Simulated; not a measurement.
Born–Oppenheimer molecular dynamics of CH₁₀ClNOSi (15 atoms, charge 0, multiplicity 1). It starts from a rough guess of a transition structure, not a stationary point.

Computed with UKS CAM-B3LYP/STO-3G.

| Item | Value |
| --- | --- |
| ensemble | NVE (velocity Verlet) |
| time step | 0.5 fs |
| steps asked | 150 |
| starting velocities drawn for | 300 K |
| seed | 17348 |

Frames 2.5 fs apart, positions in Å, forces in eV/Å.

Velocities at 30 fs (Å/ps):

```
Si 1.27 5.43 -1.08
Cl 2.46 0.78 3.76
H -9.73 -17.20 6.31
H -15.43 -15.25 19.26
C -0.36 -1.52 -3.36
H 15.76 -7.03 13.71
N 2.58 -3.79 3.71
H 3.07 -60.10 -68.36
O -5.45 1.74 -4.63
H 12.58 -20.70 -0.60
H -34.24 -14.91 -24.86
H -3.28 -10.97 0.96
H -19.45 -9.73 1.12
H 13.29 26.58 32.22
H -29.60 -6.14 -19.99
```

```xyz
15
Properties=species:S:1:pos:R:3:forces:R:3 time_fs=30 energy_less_start_eV=-0.529 T=610
Si -0.518 0.114 -1.047 0.32 0.83 -2.52
Cl 0.375 -1.952 -0.027 0.33 -1.55 -1.12
H -1.090 1.378 -1.495 -0.24 -0.12 0.07
H -1.334 -0.775 -1.788 -0.31 -0.62 -0.07
C 1.207 0.449 -1.660 0.17 0.00 -0.66
H -0.445 -0.170 1.602 -0.28 1.47 -0.84
N -0.895 0.467 0.639 -2.40 2.33 0.65
H 0.406 -1.461 1.442 0.33 0.75 1.00
O 0.197 -0.719 2.272 -1.17 -4.12 4.07
H 1.994 0.625 -0.937 -0.05 0.25 0.59
H 1.134 1.310 -2.326 0.25 0.21 0.09
H 1.580 -0.362 -2.272 -0.02 -0.56 -0.23
H -1.916 0.687 0.753 -0.19 -0.81 -0.22
H -0.579 1.454 0.715 0.86 0.38 0.50
H -0.550 -1.279 2.832 2.39 1.57 -1.33
15
Properties=species:S:1:pos:R:3:forces:R:3 time_fs=32.5 energy_less_start_eV=-0.125 T=373
Si -0.514 0.128 -1.052 -0.60 -0.16 -1.97
Cl 0.382 -1.952 -0.019 0.53 -2.52 -2.88
H -1.124 1.340 -1.483 -0.40 0.64 -0.41
H -1.375 -0.826 -1.738 0.40 0.10 0.35
C 1.207 0.444 -1.670 0.56 -0.64 -0.82
H -0.416 -0.147 1.610 -0.10 0.69 -0.56
N -0.894 0.465 0.649 -2.36 4.83 0.29
H 0.417 -1.564 1.333 -0.11 2.64 3.67
O 0.182 -0.723 2.268 1.06 -4.01 2.18
H 2.017 0.585 -0.929 -0.73 0.58 -0.23
H 1.062 1.277 -2.380 0.88 0.05 0.56
H 1.569 -0.402 -2.274 -0.30 0.04 0.10
H -1.952 0.640 0.748 1.11 -0.48 -0.22
H -0.536 1.498 0.803 -0.58 -2.08 -0.22
H -0.557 -1.250 2.749 0.64 0.32 0.15
15
Properties=species:S:1:pos:R:3:forces:R:3 time_fs=35 energy_less_start_eV=-0.516 T=604
Si -0.512 0.142 -1.061 -1.04 -0.96 -1.12
Cl 0.389 -1.956 -0.016 0.56 -1.87 -1.63
H -1.179 1.335 -1.492 -0.14 0.47 -0.34
H -1.395 -0.872 -1.669 0.60 0.61 0.30
C 1.209 0.437 -1.685 0.03 -1.01 -0.86
H -0.393 -0.086 1.586 0.17 -0.56 -0.10
N -0.902 0.482 0.661 -0.59 2.51 -0.50
H 0.424 -1.520 1.421 -0.07 1.93 1.87
O 0.172 -0.742 2.271 3.90 -0.64 -0.07
H 2.001 0.578 -0.931 -0.50 0.63 -0.28
H 1.041 1.250 -2.404 1.09 0.28 0.37
H 1.541 -0.441 -2.271 -0.23 0.34 0.24
H -1.935 0.565 0.732 -0.30 0.22 0.24
H -0.521 1.441 0.882 -0.64 0.00 -0.37
H -0.543 -1.214 2.682 -2.84 -1.96 2.25
15
Properties=species:S:1:pos:R:3:forces:R:3 time_fs=37.5 energy_less_start_eV=-0.432 T=555
Si -0.513 0.154 -1.073 -1.03 -0.50 -0.32
Cl 0.397 -1.963 -0.015 0.47 -0.76 -0.43
H -1.241 1.355 -1.520 0.45 -0.29 0.02
H -1.382 -0.884 -1.584 0.09 0.39 -0.22
C 1.211 0.425 -1.703 -1.03 -0.40 -0.58
H -0.365 -0.052 1.551 -0.52 -0.89 -0.29
N -0.913 0.509 0.670 0.30 -0.88 -1.11
H 0.434 -1.387 1.601 1.72 -3.81 -4.24
O 0.172 -0.763 2.277 -2.49 1.98 7.16
H 1.958 0.607 -0.946 0.30 0.38 0.31
H 1.082 1.238 -2.408 0.82 0.52 -0.18
H 1.502 -0.463 -2.257 0.25 -0.18 -0.10
H -1.933 0.502 0.730 -1.01 0.49 0.56
H -0.540 1.394 0.942 -0.06 3.11 0.06
H -0.643 -1.259 2.716 1.74 0.84 -0.65
15
Properties=species:S:1:pos:R:3:forces:R:3 time_fs=40 energy_less_start_eV=-0.894 T=825
Si -0.515 0.165 -1.086 -1.05 0.99 0.20
Cl 0.406 -1.971 -0.015 0.64 -0.67 -0.33
H -1.278 1.361 -1.548 0.71 -0.59 0.09
H -1.365 -0.877 -1.512 -0.51 -0.31 -0.64
C 1.209 0.411 -1.724 -0.72 0.77 -0.11
H -0.362 -0.071 1.505 -0.21 -1.02 0.61
N -0.924 0.536 0.676 0.12 1.58 -0.40
H 0.528 -1.428 1.585 0.01 -1.25 -1.10
O 0.167 -0.779 2.306 -1.51 0.23 3.39
H 1.928 0.658 -0.947 0.21 -0.27 0.16
H 1.172 1.254 -2.419 0.27 -0.07 -0.21
H 1.477 -0.495 -2.247 0.61 -0.30 -0.19
H -1.977 0.467 0.758 0.74 0.57 0.35
H -0.574 1.492 0.997 -1.22 -0.28 -0.86
H -0.666 -1.272 2.728 1.94 0.62 -0.96
15
Properties=species:S:1:pos:R:3:forces:R:3 time_fs=42.5 energy_less_start_eV=-0.660 T=692
Si -0.520 0.178 -1.098 -1.43 1.34 0.51
Cl 0.417 -1.980 -0.016 0.86 -1.02 -0.37
H -1.276 1.335 -1.573 0.38 -0.09 -0.19
H -1.374 -0.884 -1.475 -0.34 -0.30 -0.57
C 1.203 0.401 -1.746 0.57 1.00 0.03
H -0.370 -0.146 1.495 0.40 -0.20 1.34
N -0.934 0.567 0.679 0.04 1.81 -0.07
H 0.629 -1.558 1.483 -1.76 1.80 1.95
O 0.156 -0.793 2.348 3.97 0.50 -2.77
H 1.909 0.692 -0.941 -0.25 -0.88 -0.30
H 1.277 1.265 -2.441 -0.38 -0.77 0.00
H 1.485 -0.539 -2.246 0.46 0.49 0.25
H -1.987 0.465 0.806 0.87 0.40 -0.11
H -0.672 1.585 1.005 -0.83 -1.93 -1.02
H -0.601 -1.264 2.696 -2.56 -2.15 1.31
15
Properties=species:S:1:pos:R:3:forces:R:3 time_fs=45 energy_less_start_eV=-0.726 T=728
Si -0.528 0.194 -1.109 -1.67 0.13 0.79
Cl 0.428 -1.992 -0.017 0.88 -0.88 0.18
H -1.252 1.306 -1.609 -0.22 0.77 -0.54
H -1.402 -0.905 -1.471 0.28 0.40 -0.27
C 1.200 0.395 -1.768 0.90 0.30 0.22
H -0.360 -0.230 1.556 0.03 1.40 0.46
N -0.943 0.606 0.682 0.85 -1.76 -0.65
H 0.634 -1.595 1.483 -1.47 1.68 1.44
O 0.157 -0.806 2.382 0.75 -2.08 -1.42
H 1.879 0.678 -0.948 -0.01 -0.75 0.01
H 1.361 1.234 -2.466 -0.75 -0.46 -0.21
H 1.521 -0.558 -2.232 0.16 0.63 0.33
H -1.954 0.483 0.850 -0.80 -0.30 -0.34
H -0.814 1.586 0.958 0.64 0.95 -0.05
H -0.639 -1.353 2.720 0.43 -0.03 0.04
15
Properties=species:S:1:pos:R:3:forces:R:3 time_fs=47.5 energy_less_start_eV=-0.757 T=748
Si -0.539 0.210 -1.118 -1.47 -0.37 0.44
Cl 0.442 -2.004 -0.018 0.61 -0.28 0.90
H -1.239 1.318 -1.675 -0.23 0.68 -0.28
H -1.415 -0.905 -1.484 0.42 0.68 -0.12
C 1.201 0.391 -1.788 0.25 -0.23 0.79
H -0.350 -0.232 1.643 -0.64 2.30 -0.70
N -0.949 0.637 0.682 0.65 -2.46 -0.11
H 0.554 -1.536 1.565 -0.40 0.56 -0.04
O 0.162 -0.826 2.411 -1.75 -3.50 0.48
H 1.849 0.622 -0.953 0.45 -0.06 0.50
H 1.403 1.179 -2.503 -0.65 0.37 -0.46
H 1.566 -0.544 -2.200 -0.03 -0.31 -0.11
H -1.959 0.486 0.872 -0.62 -0.65 -0.56
H -0.924 1.633 0.903 0.99 1.47 0.04
H -0.664 -1.449 2.752 2.40 1.82 -0.77
15
Properties=species:S:1:pos:R:3:forces:R:3 time_fs=50 energy_less_start_eV=-0.833 T=792
Si -0.553 0.225 -1.127 -0.60 0.26 -0.40
Cl 0.456 -2.017 -0.018 0.15 0.32 0.94
H -1.236 1.366 -1.754 0.20 -0.19 0.53
H -1.407 -0.868 -1.505 -0.07 0.17 -0.17
C 1.204 0.386 -1.805 0.35 -0.35 1.24
H -0.370 -0.109 1.697 -0.14 1.04 -0.43
N -0.953 0.660 0.682 -0.55 0.45 1.17
H 0.456 -1.448 1.639 1.27 -1.30 -2.39
O 0.161 -0.857 2.441 -0.54 1.70 0.05
H 1.842 0.561 -0.934 0.20 0.53 -0.06
H 1.406 1.141 -2.564 -0.46 0.38 0.10
H 1.609 -0.547 -2.175 -0.39 -0.66 -0.34
H -1.994 0.454 0.862 0.90 -0.08 -0.67
H -0.977 1.746 0.848 0.68 -1.98 -0.33
H -0.572 -1.456 2.749 -1.00 -0.29 0.76
15
Properties=species:S:1:pos:R:3:forces:R:3 time_fs=52.5 energy_less_start_eV=-0.627 T=670
Si -0.569 0.241 -1.136 0.66 0.83 -0.66
Cl 0.470 -2.030 -0.016 -0.07 0.48 0.52
H -1.224 1.407 -1.804 0.31 -0.55 1.01
H -1.403 -0.821 -1.537 -0.59 -0.49 -0.21
C 1.208 0.379 -1.816 0.64 -0.89 1.08
H -0.401 0.072 1.723 0.32 -1.12 -0.28
N -0.958 0.683 0.687 -0.14 0.19 0.56
H 0.420 -1.422 1.591 0.69 -0.59 -1.07
O 0.159 -0.882 2.470 0.89 3.78 -1.97
H 1.847 0.530 -0.919 -0.11 0.80 -0.71
H 1.381 1.125 -2.618 -0.28 -0.05 0.82
H 1.629 -0.582 -2.167 -0.87 0.15 -0.14
H -1.984 0.416 0.815 0.59 0.23 -0.19
H -0.990 1.762 0.778 0.28 -1.42 0.10
H -0.533 -1.479 2.788 -2.33 -1.34 1.15
15
Properties=species:S:1:pos:R:3:forces:R:3 time_fs=55 energy_less_start_eV=-0.219 T=429
Si -0.583 0.259 -1.147 1.43 0.08 -0.38
Cl 0.484 -2.042 -0.013 -0.09 0.32 -0.06
H -1.195 1.418 -1.797 -0.05 -0.03 0.77
H -1.430 -0.799 -1.579 -0.33 -0.27 0.04
C 1.216 0.367 -1.821 -0.38 -1.08 0.92
H -0.413 0.191 1.733 0.39 -2.37 -0.08
N -0.964 0.706 0.693 1.46 -2.88 -0.77
H 0.424 -1.433 1.484 -0.43 0.37 1.71
O 0.158 -0.896 2.493 -2.05 0.42 -1.93
H 1.849 0.545 -0.941 0.19 0.72 -0.39
H 1.340 1.107 -2.628 -0.02 0.02 0.57
H 1.599 -0.612 -2.169 -0.70 0.36 -0.08
H -1.946 0.389 0.757 -0.89 0.09 0.40
H -0.987 1.712 0.714 -0.17 2.32 0.50
H -0.605 -1.557 2.880 1.63 1.91 -1.24
15
Properties=species:S:1:pos:R:3:forces:R:3 time_fs=57.5 energy_less_start_eV=-0.240 T=440
Si -0.594 0.277 -1.158 1.70 -1.34 0.23
Cl 0.499 -2.053 -0.010 -0.19 0.37 -0.01
H -1.169 1.430 -1.746 -0.52 0.86 0.13
H -1.475 -0.791 -1.619 0.28 0.39 0.36
C 1.220 0.351 -1.821 -1.77 -0.27 1.10
H -0.404 0.175 1.738 0.25 -2.19 0.16
N -0.964 0.718 0.697 1.17 -1.44 -1.12
H 0.408 -1.427 1.467 -0.43 0.16 1.97
O 0.151 -0.906 2.509 -1.51 1.10 -2.59
H 1.862 0.602 -0.985 0.48 0.28 0.15
H 1.298 1.093 -2.607 0.13 0.32 -0.26
H 1.530 -0.625 -2.176 0.03 -0.31 -0.20
H -1.950 0.371 0.721 -0.47 0.48 0.58
H -0.992 1.764 0.678 -0.28 0.16 0.65
H -0.602 -1.541 2.910 1.14 1.43 -1.17
```

Of the whole run (75 fs, mean temperature of the second half 647 K): The conserved energy stayed within 0.91 meV per atom of its start (net change -0.62 meV per atom), so the integration is sound. The kinetic energy rose, since the run started high on the potential surface and went downhill. It ends in pieces (CH7NSi + ClH3O), so much of that is their flight and rotation, not heat. A run of 0.075 ps of so small a system gives no equilibrium averages. The orbitals were unrestricted but ended closed-shell. Limits of this set-up: minimal basis.

Time of the run: 14 min on 1 thread of Arm Neoverse V1, on a shared host, peak memory 0.19 GiB.
